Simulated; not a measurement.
Here is a job for the program.
Input:
```yaml
crystal:
  periodic: [false, false, false]
  atoms:
    - {symbol: B, position_ang: [0.32270000, 0.09790000, -0.47190000]}
    - {symbol: H, position_ang: [-0.32270000, -0.09790000, 0.47190000]}
basis:
  gaussian:
    orbitals: def2-TZVP
hamiltonian:
  xc: b3lyp
total_charge: -1
magnetization: {spin_polarized: true, initial_magnetization: 1}
```

Problem. What is the computed total energy (B3LYP/def2-TZVP run with an electronic-structure code)?

Solution. -25.3009 Eh

Problem. Give the <S^2> at the level B3LYP/def2-TZVP.

Solution. 0.754

Problem. Give the number of basis functions at the level B3LYP/def2-TZVP.

Solution. 37

A gas-phase anion may not be bound at this level; its values then depend on the basis.
